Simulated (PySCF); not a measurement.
# Dipole moment and polarisability of chlorodimethylsilane

Compound: chlorodimethylsilane, C₂H₇ClSi.
Geometry (PBE0-D3(BJ)/def2-SVP, Å), atoms numbered from 1 in this order:
```
atom  x, y, z in Å
C1    -1.4144   -0.7010    0.1559
Si2   -0.1395    0.5719   -0.3359
C3     1.6020    0.0156    0.0429
Cl4   -0.5072    2.3131    0.7497
H5    -1.2497   -1.6420   -0.3933
H6    -2.4312   -0.3445   -0.0664
H7    -1.3535   -0.9163    1.2337
H8    -0.2834    0.9295   -1.7779
H9     1.7268   -0.1367    1.1261
H10    2.3365    0.7651   -0.2870
H11    1.8225   -0.9349   -0.4688
```

Level: CAM-B3LYP/def2-SVPD (PySCF), static field, nuclei fixed, core orbitals frozen in the response. The polarisability tensor in these axes (au):

```
x   66.70 -0.43 -1.00
y   -0.43 69.11  3.29
z   -1.00  3.29 60.05
```

Problem. Diagonalise the tensor; give its mean and Δα, where Δα² is half the sum of the squared differences of the eigenvalues.

Solution. Principal values 58.90, 66.64 and 70.32 au; mean 65.29 au = 9.67 Å³ = 10.76 × 10⁻⁴⁰ C²·m²/J; Δα = 10.10 au (15 % of the mean).

Problem. What is the dipole moment, and where does it point?

Solution. (0.49, -2.15, -0.56) D, 2.28 D in size, pointing from the negative to the positive side. Measured along this direction, the outermost atoms are Cl4 at the negative end and H11 and H5 at the positive end.

Problem. Orientational against electronic polarisability at 350 K (dilute gas, rigid molecules)?

Solution. In Gaussian units μ²/3kT = 35.79 Å³ against 9.67 Å³, a ratio of 3.70; the Debye molar polarisation (4π/3)N_A(α + μ²/3kT) is 114.7 cm³/mol, leaving out the vibrational part.

Problem. In TDDFT the mean static polarisability is Σ f/ω² over all singlet excitations (ω in hartree). How much of it do the 10 lowest give? Their energies (eV) and oscillator strengths: 7.96, 0.0221; 7.97, 0.0125; 8.23, 0.0998; 8.35, 0.0343; 8.75, 0.0427; 8.83, 0.0280; 9.07, 0.0263; 9.10, 0.1195; 9.28, 0.0003; 9.39, 0.0015.

Solution. They add up to 3.86 au, 5.9 % of the 65.29 au; the largest single term is 1.09 au, from the state at 8.23 eV. Terms in order: 0.26, 0.15, 1.09, 0.36, 0.41, 0.27, 0.24, 1.07, 0.00, 0.01 au. Higher excitations give the rest. The strengths listed sum to 0.387.

Problem. Molar refractivity from α?

Solution. Lorentz–Lorenz: R = (4π/3)N_A α = 2.5225 cm³/(mol·Å³) × 9.67 Å³ = 24.4 cm³/mol, in the limit of long wavelengths.

Problem. Find the Langevin capture rate constant for H3O+ (19.018 u) meeting this molecule (94.001 u), k = 2.342 × 10⁻⁹ cm³/s × √(α in Å³ / reduced mass in u).

Solution. The reduced mass is 15.82 u, so k = 1.83 × 10⁻⁹ cm³/s. The formula leaves out the permanent dipole, which adds to the capture rate.

Isolated species at its PBE0-D3(BJ)/def2-SVP geometry, gas phase.

These values come from a run that also computed excited states and ΔSCF ions. Hardware: one thread, Intel Xeon Platinum 8375C at 2.90 GHz (x86_64), on a shared host. Cost: 41 s of wall time (with the writing of density and orbital grids), 0.66 GiB resident at most.
